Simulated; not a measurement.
Correlation energies from several functionals, in hartree. Species: Sr [Kr] 5s2; Mo [Kr] 4d5 5s1; Ba [Xe] 6s2; Rb4+ [Ar] 3d10 4s2 4p3. Method: non-relativistic Kohn-Sham, exchange-only LDA, spin-polarised, spherical densities, point nucleus; computed with a radial shooting solver on a logarithmic mesh with Libxc functionals. Every spin shell is full or empty, so the densities are truly spherical. Functionals are evaluated on that one density, not self-consistently.

functional       Sr       Mo       Ba     Rb4+
PW92        -3.4387  -3.8107  -5.3535  -3.1293
VWN5        -3.4538  -3.8283  -5.3760  -3.1442
PZ          -3.4371  -3.8036  -5.3546  -3.1234
Wigner      -1.9964  -2.0703  -2.9685  -1.7027
Chachiyo    -3.3900  -3.7550  -5.2853  -3.0839
PBEsol      -2.1108  -2.3647  -3.3996  -1.8846
LYP         -1.8342  -1.9968  -2.8313  -1.6385
PW91        -2.0024  -2.2504  -3.2455  -1.7944
AM05        -3.1780  -3.5382  -4.9924  -2.8957
OP (B88)    -1.7648  -1.9269  -2.7443  -1.5777
revTPSS     -1.8796  -2.1002  -3.0460  -1.6703
SCAN        -1.8552  -2.0843  -3.0160  -1.6503
B95         -2.2286  -2.5000  -3.6849  -2.0123
Tao-Mo      -1.7653  -1.9932  -2.9067  -1.5742

Cost: 4 timed runs behind this needed 0.15 to 0.22 s of wall time each, on one thread (processor not recorded).
